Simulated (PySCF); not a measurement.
Compound: C₇H₁₄OSi.
Atom-mapped SMILES: `[CH3:1][CH2:2][O:3][CH2:4]/[C:5]([CH3:6])=[C:7]1\[CH2:8][SiH2:9]1`

Cartesian coordinates in Å at the GFN2-xTB level; atoms count from 1:
```xyz
23
C7H14OSi angstrom
C      3.290   -0.743    0.114
C      1.884   -0.329    0.516
O      1.632    0.962    0.007
C      0.325    1.425    0.274
C     -0.734    0.672   -0.506
C     -0.610    0.771   -1.996
C     -1.672   -0.036    0.093
C     -2.102   -0.362    1.500
Si    -3.174   -1.118    0.124
H      3.517   -1.727    0.514
H      3.373   -0.770   -0.970
H      4.010   -0.024    0.496
H      1.145   -1.043    0.120
H      1.786   -0.319    1.614
H      0.330    2.477   -0.028
H      0.111    1.360    1.352
H     -1.280    0.069   -2.486
H     -0.856    1.782   -2.325
H      0.417    0.568   -2.293
H     -1.421   -0.981    2.072
H     -2.463    0.469    2.093
H     -4.478   -0.533   -0.132
H     -3.035   -2.540   -0.144
```

NICS = −σ at a ghost point: NICS(0) at the centroid of the ring atoms, NICS(1) 1 Å to either side along the normal of their mean plane, zz for the tensor component along that normal. Level: GIAO PBE0/pcSseg-1 (PySCF, non-relativistic, gas phase) on the GFN2-xTB geometry, one conformer.

Ring bond lengths (Å), with Mayer bond orders in brackets: C7–C8 1.506 (0.95), C8–Si9 1.901 (0.94), Si9–C7 1.851 (0.98).

Give the NICS values of each ring in ppm.

| ring | type | NICS(0) | NICS(1), two faces | NICS(1)zz, two faces | rms pucker (Å) | centre to ring atoms, mean (Å) |
| --- | --- | --- | --- | --- | --- | --- |
| C7–C8–Si9 | 3-membered ring with Si; formal bonds all single | -17.0 | -7.4 / -7.1 | -13.5 / -12.4 | 0.00 | 1.01 |

What do they say, and how far can they be read as aromaticity?

- C7–C8–Si9: mean NICS(1)zz -12.9 ppm, shielded. C8, Si9 have four or more neighbours; no verdict on aromaticity is drawn. NICS(0) lies 10 ppm below the mean NICS(1).

What are the shieldings of the ring atoms and their hydrogens in the same run (means over atoms taken as equivalent)?

```csv
atoms,environment,σ isotropic (ppm)
C7,fully substituted alkene carbon,55.0
C8,sp3 carbon bound to silicon,186.8
Si9,SiH2 silicon,497.8
H20 (×2),methylene hydrogen,30.58
H22 (×2),Si–H hydrogen,28.51
```

The run took 86 s of wall time on one thread of an Arm Neoverse N1, no GPU, shared host, and the process peaked at 1.1 GiB of memory. This is the whole shielding run at PBE0/pcSseg-1, SCF included.
